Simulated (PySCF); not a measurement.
PySCF input file for B(H)(Me)2(SH2) (C2H9BS), SMILES CBC.S (of its parts, which are bonded in the computed structure), neutral, multiplicity 1, PBE-D3(BJ)/def2-SVP. Geometry optimised at PBE-D3(BJ)/def2-SVP. The structure was generated by enumeration; whether it is a known compound was not checked.

```python
import numpy as np
from pyscf import gto, scf, dft, df
from pyscf.hessian import thermo

mol = gto.M(
    atom='''
    B     0.66808103    0.35682266   -0.20901338
    H     1.65306828   -0.31922223   -0.52875104
    C     0.80015845    1.10310944    1.21271837
    H     1.52809399    1.93438452    1.08334522
    H     1.19482037    0.47345511    2.03784575
    H    -0.14558959    1.57498971    1.56094370
    C    -0.04108090    1.15825860   -1.40748787
    H     0.61731490    2.00856261   -1.69373524
    H    -1.01821253    1.60811417   -1.12116190
    H    -0.19625702    0.56380349   -2.33363634
    S    -0.55490683   -1.29614074    0.23995950
    H    -1.78731243   -0.71821827    0.38345504
    H    -0.86228699   -1.73993874   -1.01397334
    ''',
    basis='def2-SVP',
    charge=0,
    spin=0,
    max_memory=1600,
    verbose=3,
)
mf = dft.RKS(mol, xc='pbe').density_fit(auxbasis='def2-universal-jkfit')
mf.disp = 'd3bj'
mf.grids.level = 3
mf.conv_tol = 1e-11
mf.max_cycle = 100
mf.kernel()

# [left out here: the lines that compute and print the analytic Hessian (its translational invariance restored by hand, since the grid's response is missing), thermochemistry and intensities]
```

Output:

```
converged SCF energy = -504.127788839664

WARN: DFTD3 does not support analytical Hessian, using finite difference


WARN: Mole.unit (angstrom) is changed to Bohr

Mode                                 0                   1                   2
Irrep
Freq [cm^-1]                      160.1728            195.3555            207.0938
Reduced mass [au]                   1.2943              1.7758              1.2067
Force const [Dyne/A]                0.0196              0.0399              0.0305
Char temp [K]                     230.4530            281.0730            297.9619
Normal mode                   x     y     z       x     y     z       x     y     z
       0   B                 0.01 -0.02 -0.04    0.02  0.04  0.04   -0.03 -0.03 -0.01
       1   H                 0.04  0.03 -0.04   -0.01  0.00  0.05   -0.01 -0.01 -0.00
       2   C                -0.08 -0.07  0.00    0.04  0.11 -0.01   -0.00 -0.05  0.01
       3   H                -0.10 -0.03  0.08    0.25 -0.07 -0.02    0.32 -0.31  0.14
       4   H                -0.10 -0.09 -0.00   -0.17  0.11  0.09   -0.36 -0.18  0.08
       5   H                -0.12 -0.13 -0.03    0.11  0.36 -0.15    0.10  0.28 -0.16
       6   C                 0.02  0.00 -0.03    0.01  0.01  0.02   -0.04 -0.03 -0.01
       7   H                 0.01  0.03  0.01   -0.02  0.04  0.06   -0.21  0.16  0.17
       8   H                -0.00 -0.03 -0.06   -0.02 -0.04 -0.01   -0.18 -0.29 -0.07
       9   H                 0.07  0.03 -0.06    0.08  0.01  0.01    0.21  0.04 -0.09
      10   S                 0.04  0.02  0.01   -0.03 -0.08 -0.02    0.02  0.05  0.00
      11   H                 0.17  0.17  0.55    0.01 -0.09  0.31   -0.01  0.02 -0.13
      12   H                -0.50  0.23  0.07   -0.22  0.28 -0.10    0.11 -0.09  0.03
Mode                                 3                   4                   5
Irrep
Freq [cm^-1]                      209.2327            230.4163            291.2800
[...]
       1   H                -0.02  0.01  0.01    0.02 -0.00  0.08   -0.00  0.00 -0.02
       2   C                -0.01 -0.05 -0.08    0.02  0.05  0.09    0.03  0.01 -0.02
       3   H                -0.08  0.09  0.35    0.03 -0.05 -0.35   -0.09  0.07 -0.22
       4   H                 0.02  0.30  0.19   -0.03 -0.28 -0.15   -0.41 -0.06  0.14
       5   H                 0.20  0.16  0.23   -0.18 -0.13 -0.24    0.06 -0.15  0.30
       6   C                 0.04 -0.06  0.07    0.04 -0.05  0.08   -0.05 -0.02 -0.00
       7   H                -0.27  0.10 -0.23   -0.23  0.06 -0.25   -0.11 -0.04 -0.26
       8   H                 0.02  0.18 -0.31    0.00  0.14 -0.29    0.18  0.22  0.34
       9   H                -0.10  0.30 -0.15   -0.06  0.27 -0.12    0.52  0.05 -0.13
      10   S                 0.00 -0.00 -0.00   -0.00 -0.00  0.00   -0.00 -0.00  0.00
      11   H                 0.00 -0.00 -0.01    0.01  0.01  0.02    0.00  0.00  0.00
      12   H                -0.02 -0.01  0.01    0.03  0.01 -0.01    0.00 -0.00  0.00
Mode                                21                  22                  23
Irrep
Freq [cm^-1]                     1392.3895           1402.8525           1408.0268
Reduced mass [au]                   1.0462              1.0435              1.0496
Force const [Dyne/A]                1.1951              1.2100              1.2260
Char temp [K]                    2003.3385           2018.3924           2025.8371
Normal mode                   x     y     z       x     y     z       x     y     z
       0   B                -0.00 -0.00 -0.02    0.01 -0.02 -0.00   -0.02 -0.02  0.00
       1   H                 0.01  0.00  0.03    0.03  0.01 -0.01    0.02  0.04 -0.00
       2   C                -0.02  0.03 -0.01    0.02 -0.02  0.02   -0.03 -0.02  0.03
       3   H                 0.34 -0.28  0.04   -0.38  0.32 -0.10    0.00  0.01  0.28
       4   H                 0.09  0.22  0.09   -0.16 -0.27 -0.10    0.48 -0.01 -0.22
       5   H                -0.17 -0.34  0.05    0.19  0.36 -0.02   -0.02  0.29 -0.39
       6   C                 0.01 -0.03 -0.03    0.01 -0.02 -0.03   -0.03 -0.01 -0.00
       7   H                -0.29  0.30  0.27   -0.21  0.27  0.31   -0.12  0.00 -0.19
       8   H                 0.20  0.41 -0.02    0.13  0.30 -0.09    0.15  0.20  0.27
       9   H                 0.01 -0.26  0.14   -0.10 -0.26  0.16    0.40  0.01 -0.09
      10   S                -0.00 -0.00  0.00    0.00  0.00  0.00   -0.00 -0.00 -0.00
      11   H                 0.00  0.00  0.01   -0.00 -0.01 -0.01    0.00  0.00  0.00
      12   H                 0.02 -0.00 -0.01   -0.01  0.01 -0.00    0.00 -0.00  0.00
Mode                                24                  25                  26
Irrep
Freq [cm^-1]                     2384.1504           2563.2021           2601.0887
Reduced mass [au]                   1.0910              1.0371              1.0392
Force const [Dyne/A]                3.6539              4.0144              4.1423
Char temp [K]                    3430.2616           3687.8772           3742.3875
Normal mode                   x     y     z       x     y     z       x     y     z
       0   B                 0.07 -0.05 -0.02   -0.01  0.00  0.00   -0.00  0.00  0.00
       1   H                -0.76  0.51  0.25    0.05 -0.04 -0.02    0.02 -0.02 -0.01
       2   C                -0.00  0.00  0.00    0.00  0.00 -0.00    0.00  0.00 -0.00
       3   H                 0.00  0.00 -0.00    0.00 -0.00  0.00   -0.00  0.00  0.00
       4   H                 0.00 -0.01  0.00   -0.00  0.00  0.00   -0.00 -0.00 -0.00
       5   H                 0.00 -0.00 -0.00   -0.00 -0.00 -0.00    0.00 -0.00 -0.00
       6   C                -0.00  0.00 -0.00    0.00  0.00 -0.00   -0.00 -0.00 -0.00
       7   H                 0.00  0.00  0.00   -0.00 -0.00 -0.00    0.00 -0.00 -0.00
       8   H                 0.01 -0.00 -0.00    0.00 -0.00  0.00    0.00 -0.00  0.00
       9   H                -0.00 -0.01 -0.01   -0.00 -0.00  0.00   -0.00  0.00 -0.00
      10   S                -0.00  0.00  0.00   -0.03  0.01 -0.01   -0.00  0.01  0.03
      11   H                 0.06 -0.04 -0.01    0.83 -0.40 -0.11    0.27 -0.13 -0.03
      12   H                 0.00  0.00 -0.01    0.06  0.11  0.28   -0.20 -0.30 -0.86
Mode                                27                  28                  29
Irrep
Freq [cm^-1]                     2938.8397           2944.7815           3017.8736
Reduced mass [au]                   1.0386              1.0390              1.0992
Force const [Dyne/A]                5.2852              5.3085              5.8984
Char temp [K]                    4228.3360           4236.8850           4342.0482
Normal mode                   x     y     z       x     y     z       x     y     z
       0   B                -0.00  0.00 -0.00   -0.00 -0.00 -0.00   -0.00  0.00  0.00
       1   H                 0.00 -0.00  0.00   -0.00  0.00  0.00    0.00 -0.00 -0.00
       2   C                -0.00  0.01  0.01   -0.00  0.03  0.04    0.03  0.00 -0.00
       3   H                -0.07 -0.08  0.02   -0.34 -0.37  0.07   -0.15 -0.18  0.03
       4   H                -0.04  0.06 -0.07   -0.17  0.28 -0.34   -0.01  0.03 -0.04
       5   H                 0.12 -0.06 -0.04    0.57 -0.27 -0.19   -0.19  0.10  0.07
       6   C                 0.03 -0.03  0.03   -0.01  0.01 -0.01   -0.07 -0.00  0.04
       7   H                 0.31  0.38 -0.12   -0.07 -0.08  0.03    0.33  0.45 -0.14
       8   H                -0.56  0.25  0.18    0.12 -0.05 -0.04    0.56 -0.26 -0.16
       9   H                -0.06 -0.28 -0.41    0.01  0.06  0.09   -0.05 -0.13 -0.19
      10   S                -0.00  0.00 -0.00   -0.00 -0.00  0.00    0.00 -0.00 -0.00
      11   H                 0.00 -0.00  0.00    0.00  0.00  0.00   -0.00  0.00 -0.00
      12   H                 0.00  0.00  0.00    0.00  0.00  0.00   -0.00 -0.00  0.00
Mode                                30                  31                  32
Irrep
Freq [cm^-1]                     3022.8044           3028.1694           3038.3661
Reduced mass [au]                   1.0984              1.1000              1.1002
Force const [Dyne/A]                5.9132              5.9428              5.9841
Char temp [K]                    4349.1425           4356.8615           4371.5324
Normal mode                   x     y     z       x     y     z       x     y     z
       0   B                 0.00 -0.00 -0.00   -0.00 -0.00 -0.00    0.00 -0.00 -0.00
       1   H                -0.01  0.00  0.00   -0.00  0.00  0.00   -0.00  0.00  0.00
       2   C                 0.08  0.01 -0.01   -0.00  0.00 -0.00    0.02 -0.07  0.05
       3   H                -0.40 -0.48  0.07    0.01  0.01 -0.00    0.30  0.32 -0.04
       4   H                -0.05  0.10 -0.13    0.01 -0.02  0.03   -0.29  0.46 -0.60
       5   H                -0.51  0.26  0.19    0.03 -0.02 -0.01   -0.20  0.09  0.08
       6   C                 0.02 -0.00 -0.02   -0.02 -0.07 -0.04   -0.00 -0.00 -0.00
       7   H                -0.11 -0.15  0.05    0.32  0.40 -0.15    0.01  0.02 -0.01
       8   H                -0.21  0.10  0.06   -0.16  0.06  0.04   -0.00  0.00 -0.00
       9   H                 0.02  0.07  0.11    0.10  0.41  0.63    0.00  0.01  0.02
      10   S                -0.00 -0.00  0.00    0.00  0.00  0.00    0.00  0.00  0.00
      11   H                -0.00 -0.00 -0.00    0.00 -0.00 -0.00   -0.00 -0.00 -0.00
      12   H                -0.00 -0.00 -0.00    0.00  0.00 -0.00   -0.00  0.00  0.00
temperature 298.1500 [K]
pressure 101325.00 [Pa]
Rotational constants [GHz] 6.55932 3.77653 2.67528
Symmetry number 1
Zero-point energy (ZPE) 0.10170 [Eh]   267008.003 [J/mol]
                           tot       elec      trans        rot        vib
Entropy [J/mol/K]       339.379      0.000    162.751    108.728     67.900
Cv [J/mol/K]            109.246      0.000     12.472     12.472     84.303
Cp [J/mol/K]            117.560      0.000     20.786     12.472     84.303
Internal energy [J/mol]                      3718.434   3718.434 279141.542
Internal energy [Eh]   -504.01864  -504.12779
Enthalpy [J/mol]                             6197.391   3718.434 279141.542
Enthalpy [Eh]          -504.01769
Gibbs free energy [J/mol]                  -42326.962 -28698.761 258897.266
Gibbs free energy [Eh] -504.05623
static polarisability / bohr^3: [[57.791  6.309  0.798]
 [ 6.313 60.746  0.919]
 [ 0.805  0.919 56.546]]
largest difference of analytic and finite-field dipole derivatives / e: 0.000982354601845481
mode   freq/cm-1   IR/(km/mol)   Raman/(A^4/amu)   depolarisation
   1      160.17        12.784             1.024            0.747
   2      195.36         4.730             0.581            0.680
   3      207.09         1.864             0.379            0.740
   4      209.23         1.996             1.455            0.492
   5      230.42         0.495             1.172            0.692
   6      291.28        11.665             2.431            0.623
   7      301.12         1.551             0.961            0.594
   8      531.49         4.787             8.536            0.750
   9      541.44         2.614            23.209            0.590
  10      735.70         0.263             0.846            0.332
  11      741.34         6.147             6.290            0.194
  12      752.72         1.789             1.551            0.642
  13      859.05        10.160             6.385            0.727
  14      954.11         2.858             7.073            0.743
  15      995.28        57.879             2.252            0.438
  16     1005.11       107.441             8.135            0.656
  17     1115.69        36.208             8.706            0.634
  18     1147.20         6.627            18.610            0.667
  19     1265.85         8.701             4.136            0.509
  20     1268.49        41.886             4.133            0.728
  21     1389.57         0.687            28.135            0.750
  22     1392.39         1.111             2.441            0.733
  23     1402.85         6.044            28.658            0.746
  24     1408.03         1.290             3.241            0.680
  25     2384.15       133.912           184.187            0.220
  26     2563.20         7.571           176.304            0.127
  27     2601.09         0.745           148.874            0.461
  28     2938.84        21.439            91.623            0.009
  29     2944.78        19.881           209.275            0.002
  30     3017.87        11.195            40.839            0.688
  31     3022.80        40.236           137.958            0.642
  32     3028.17        29.530            90.420            0.747
  33     3038.37        24.227            98.662            0.747
max |gradient| / (hartree/bohr): 8.66808753027978e-05
APT charges: [ 0.6553 -0.2382 -0.2006 -0.0049 -0.0161 -0.0323 -0.1966 -0.0054 -0.0344
 -0.0341  0.0322  0.0313  0.0438]
```

The run converged.
